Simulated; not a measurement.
Species: Tl X. Configuration: [Xe] 4f14 5d4. Calculated with a radial shooting solver on a logarithmic mesh with Libxc functionals: non-relativistic Kohn-Sham, TPSS, spin-polarised, spherical densities, point nucleus; open shells are filled with parallel spins first (spin-orbit coupling, left out, can overturn this in heavy ions); meta-GGA in the generalised Kohn-Sham scheme; relativity is left out, which matters for an element this heavy.

Normalised radial functions P(r) = r R(r), r in bohr:

| r | 5s up | 5s down |
|---|---|---|
| 0.0009424 | 0.0467 | 0.0471 |
| 0.001237 | 0.0598 | 0.0604 |
| 0.001637 | 0.0765 | 0.0772 |
| 0.002148 | 0.0961 | 0.0971 |
| 0.00282 | 0.1191 | 0.1202 |
| 0.003731 | 0.1454 | 0.1468 |
| 0.004897 | 0.1717 | 0.1734 |
| 0.006479 | 0.1955 | 0.1974 |
| 0.008505 | 0.2090 | 0.2111 |
| 0.01125 | 0.2032 | 0.2052 |
| 0.01477 | 0.1663 | 0.1680 |
| 0.01954 | 0.0848 | 0.0856 |
| 0.02565 | -0.0390 | -0.0394 |
| 0.03367 | -0.1883 | -0.1902 |
| 0.04455 | -0.3145 | -0.3177 |
| 0.05848 | -0.3274 | -0.3306 |
| 0.07737 | -0.1529 | -0.1543 |
| 0.1016 | 0.1721 | 0.1739 |
| 0.1344 | 0.4585 | 0.4631 |
| 0.1764 | 0.3958 | 0.3994 |
| 0.2334 | -0.1057 | -0.1074 |
| 0.3063 | -0.6295 | -0.6360 |
| 0.4021 | -0.5950 | -0.5994 |
| 0.532 | 0.1503 | 0.1555 |
| 0.6983 | 0.9798 | 0.9895 |
| 0.9239 | 1.2485 | 1.2473 |
| 1.213 | 0.8797 | 0.8735 |
| 1.605 | 0.3598 | 0.3560 |
| 2.106 | 0.0840 | 0.0847 |
| 2.787 | 0.0091 | 0.0093 |
| 3.658 | 0.0004 | 0.0004 |

5s up: eigenvalue -245.05 eV, 4 radial nodes at r = 0.0237, 0.0887, 0.222, 0.508 bohr, <r> = 0.942 bohr, 90 % of the charge inside 1.33 bohr. 5s down: eigenvalue -240.87 eV, 4 radial nodes at r = 0.0237, 0.0887, 0.222, 0.508 bohr, <r> = 0.938 bohr, 90 % of the charge inside 1.32 bohr.

The calculation behind this needed 0.19 s on one thread (processor not recorded).
